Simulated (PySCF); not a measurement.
Structure with atom numbers: `[Cl:1][c:2]1[cH:3][cH:4][cH:5][n:6][cH:7]1`. Each H is labelled by its parent atom.

GIAO PBE0/pcSseg-1 shifts (PySCF, gas phase, non-relativistic, equivalent atoms averaged), each against references optimised in the same way as the molecule (HCl, TMS, NH3).

On the GFN2-xTB geometry: Cl1 213, C7 155.4, C5 153.1, C2 143.4, C3 142.3, C4 129.1, N6 365.4, H(C7) 8.91, H(C5) 8.79, H(C3) 7.86, H(C4) 7.39 ppm.

**Question.** What changes on the PBE0-D3(BJ)/def2-SVP geometry?

**Answer.** 
```tsv
atoms	δ (ppm)	change
Cl1	210	-3
C7	155.6	+0.2
C5	152.9	-0.2
C2	142.8	-0.6
C3	141.3	-1.0
C4	128.9	-0.2
N6	367.6	+2.2
H(C7)	8.72	-0.19
H(C5)	8.61	-0.18
H(C3)	7.64	-0.22
H(C4)	7.19	-0.20
```

Bonds between heavy atoms that differ most (equivalent bonds averaged): C5–N6 1.322 → 1.330 Å, N6–C7 1.318 → 1.327 Å, C7–C2 1.390 → 1.398 Å, C4–C5 1.387 → 1.395 Å, C3–C4 1.385 → 1.392 Å. Mean change of bonds to hydrogen: C–H +0.014 Å.

Time and hardware: of two timed runs behind this (PBE0/pcSseg-1 NMR shielding; inputs of 11 atoms), the shorter took 12 s of wall time and the longer 13 s, on one thread (processor not recorded).
